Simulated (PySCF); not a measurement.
# Continuum solvent and chemical shifts

Numbering as in the mapped SMILES `[CH2:1]=[N:2][C@@:3]1([CH3:4])/[C:5](=[CH:6]\[N:7]([CH3:8])[CH3:9])[C@@H:10]1[F:11]`. Hydrogens are named by the atom that carries them. Ha(C1) is cis to C3; Hb(C1) is trans to C3.

GIAO PBE0/pcSseg-1 in PySCF on one PBE0-D3(BJ)/def2-SVP conformer, non-relativistic, equivalent nuclei averaged. Solvents enter as an IEF-PCM continuum (chloroform with ε = 4.7, acetone with ε = 20.5) around the gas-phase geometry. Shifts are referred to TMS, CFCl3 computed in the same medium.

In chloroform, δ in ppm: C1 158.0, C6 147.5, C5 92.4, C10 79.3, C3 53.9, C8/C9 40.6, C4 24.9, F11 -202.1, Ha(C1) 7.57, Hb(C1) 7.20, H(C6) 7.07, H(C10) 3.90, H(C8)/H(C9) 2.71, H(C4) 1.77. Dipole moment 5.79 D.

**Question.** How does each δ change in the more polar medium?

**Answer.** 
| atoms | environment | Δδ, acetone |
| --- | --- | --- |
| C1 | C=N carbon | +2.0 |
| C6 | alkene carbon bearing nitrogen | +0.9 |
| C5 | β carbon of an enol-ether or enamine type C=C | -0.9 |
| C10 | three-membered-ring carbon | +0.2 |
| C3 | three-membered-ring carbon | 0.0 |
| C8/C9 | methyl carbon bonded to N | +0.1 |
| C4 | methyl carbon | +0.2 |
| F11 | fluorine on an sp3 carbon | -0.7 |
| Ha(C1) | hydrogen on a C=N carbon | +0.06 |
| Hb(C1) | hydrogen on a C=N carbon | +0.05 |
| H(C6) | hydrogen on an alkene carbon bearing nitrogen | +0.08 |
| H(C10) | hydrogen on a three-membered-ring carbon | +0.04 |
| H(C8)/H(C9) | hydrogen on a methyl carbon bonded to N | +0.03 |
| H(C4) | hydrogen on a methyl carbon | -0.01 |

Changes are relative to chloroform. The dipole moment becomes 6.21 D in acetone.

**Question.** Which nuclei move most (in ppm), and what does the model miss?

**Answer.** C1 (C=N carbon, +2.0 ppm) in acetone. A continuum only polarises the solute; specific hydrogen bonds, the anisotropy of aromatic solvents and changes of geometry or conformer are outside it.

Of two timed runs behind this (PBE0/pcSseg-1 NMR shielding; inputs of 24 atoms), the shorter needed 84 s of wall time and the longer 2.2 min, on one thread (processor not recorded).
